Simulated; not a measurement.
Reaction (ligand exchange at the Si–C bond): `[SiH3]C1[SiH2]N[SiH2]1` + `C[SiH2][AlH][OH]` → `C[SiH2][AlH][O][SiH3]` + `C1[SiH2]N[SiH2]1`

Gas-phase electronic energies from the program, PBE0-D4/def2-TZVP geometries. CBS: MP2 limit from def2 TZ/QZ plus the TZ coupled-cluster correction, frozen cores. Functionals use def2-TZVPP. Each species was taken in one conformer, which may not be the lowest.

`[SiH3]C1[SiH2]N[SiH2]1`:

Z-matrix (Å, degrees):
```
Si
C 1 1.886
Si 1 2.562 2 47.2
N 1 1.730 2 89.4 3 2.4
H 1 1.490 2 114.5 3 -115.3
H 1 1.490 2 115.2 3 119.5
Si 2 1.859 1 115.8 3 -116.6
H 2 1.092 1 113.7 3 114.0
H 3 1.490 1 128.1 2 90.7
H 3 1.490 1 124.5 2 -92.8
H 4 1.004 1 132.2 2 176.9
H 7 1.489 2 111.5 1 168.7
H 7 1.488 2 109.4 1 49.0
H 7 1.489 2 111.5 1 -70.7
```

`C[SiH2][AlH][OH]`:

```xyz
11

C     0.430    1.593    0.765
Si    0.231   -0.257    1.042
Al   -0.488   -1.474   -0.958
O    -0.634   -0.530   -2.367
H    -0.517    2.039    0.453
H     1.163    1.787   -0.020
H     0.761    2.092    1.679
H     1.523   -0.833    1.526
H    -0.749   -0.498    2.146
H    -0.818   -3.029   -1.056
H    -0.902   -0.891   -3.211
```

`C[SiH2][AlH][O][SiH3]`:

Z-matrix (Å, degrees):
```
C
Si 1 1.882
H 1 1.092 2 110.8
H 1 1.092 2 110.8 3 119.5
H 1 1.092 2 110.9 3 -120.3
Al 2 2.453 1 113.1 3 -59.1
H 2 1.495 1 109.6 3 178.3
H 2 1.495 1 109.5 3 62.9
O 6 1.692 2 117.3 1 3.8
H 6 1.586 2 126.6 1 -176.3
Si 9 1.623 6 162.0 2 1.4
H 11 1.490 9 110.8 6 8.4
H 11 1.487 9 110.1 6 128.4
H 11 1.487 9 110.0 6 -111.5
```

`C1[SiH2]N[SiH2]1`:

Z-matrix (Å, degrees):
```
Si
N 1 1.733
Si 1 2.572 2 42.1
C 1 1.885 2 89.1 3 -0.0
H 1 1.491 2 114.7 3 -117.7
H 1 1.491 2 114.7 3 117.7
H 2 1.004 1 132.1 3 -179.9
H 3 1.491 1 126.4 2 87.6
H 3 1.491 1 126.4 2 -87.6
H 4 1.090 1 115.1 2 -115.9
H 4 1.090 1 115.1 2 115.9
```

```tsv
species	ωB97X-V energy (Eh)
`[SiH3]C1[SiH2]N[SiH2]1`	-966.70874
`C[SiH2][AlH][OH]`	-649.46188
`C[SiH2][AlH][O][SiH3]`	-940.16136
`C1[SiH2]N[SiH2]1`	-676.04341
```

Q: Work out ΔE.

A: ΔE = (-940.16136) + (-676.04341) − (-966.70874) − (-649.46188) = -0.03415 Eh = -21.4 kcal/mol. CCSD(T)/CBS gives -21.0 kcal/mol.

Largest T1 diagnostic among the species: 0.012.

In def2-TZVPP, CCSD(T) changes the Hartree–Fock value by +6.4 kcal/mol (the triples alone add +1.0 kcal/mol) and MP2 changes it by +6.8 kcal/mol. From PBE to PBE0 (25 % exact exchange), in def2-TZVPP and without D4, ΔE moves by −0.9 kcal/mol.

Wall times of runs on species here (11 to 14 atoms): PBE0-D4/def2-TZVPP single point (4 runs), 3.2 to 6 s each on 2 to 4 threads; wB97X-V/def2-TZVPP single point (4 runs), 8 to 15 s each on 2 to 4 threads; PBE0-D4/def2-TZVP relaxation (4 runs), 29 s to 2.2 min each on 2 to 4 threads; PBE0-D4/def2-TZVP vibrational analysis (2 runs), 2.4 to 3.6 min each on 2 threads; CCSD(T)/def2-TZVPP single point (4 runs), 3.8 to 16 min each on 2 to 4 threads. They ran on various Arm Neoverse and Intel Xeon processors. The hosts were shared, so the times are rough. The program was a development build.
